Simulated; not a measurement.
The numbers below are computed, except where a source is named.
Dynamic dipole polarisability and lines of the francium ion Fr+, [Rn]. Code: a radial shooting solver on a logarithmic mesh with Libxc functionals. Model: scalar-relativistic Kohn-Sham, PBE, spin-polarised, spherical densities, finite nucleus; Fermi nuclear charge, rms radius of each element as measured or else 0.836 A^(1/3) + 0.57 fm. Time-dependent linear response with the Hartree and adiabatic LDA kernel, continuum included through the Sternheimer equations, no spin-orbit coupling, so fine structure and intercombination lines are absent. Lines are the poles of the dipole polarisability below minus the highest occupied eigenvalue, found on a grid refined at the orbital gaps; the lowest seven at most are given, and weak or close lines can be missed. The first line takes the name of the lowest orbital gap if no other gap lies below it; otherwise a line is named after a gap within 0.6 % of it, if that gap stands alone.

photon energy (eV),alpha (bohr^3)
0,20.61
0.858,20.67
2.573,21.16
4.289,22.23
6.005,24.14
7.720,27.51
9.436,34.46
11.152,72.69
12.867,40.74
14.583,1287

Lines (eV, oscillator strength): 11.564 (107.2 nm, 6p-7s), f = 0.498; 14.628 (84.76 nm, unassigned), f = 2.23; 15.553 (79.72 nm, 6p-8s), f = 0.150; 16.385 (75.67 nm, unassigned), f = 0.0704; 16.742 (74.06 nm, unassigned), f = 0.128. Higher lines, where found, are left out when the end of the mesh affects them. Those listed give 56 % of the static polarisability (sum of f/w^2). Orbital energy gaps for comparison: 6p-7s 11.480 eV; 6p-6d 13.356 eV; 6p-8s 15.527 eV; 6p-7d 16.114 eV; 6p-9s 16.427 eV. At laser wavelengths: 1550 nm 20.66, 1064 nm 20.72, 780 nm 20.81, 532 nm 21.06, 355 nm 21.65, 266 nm 22.56, 193 nm 24.79 bohr^3.

The run behind this took 25 s on one thread (processor not recorded).
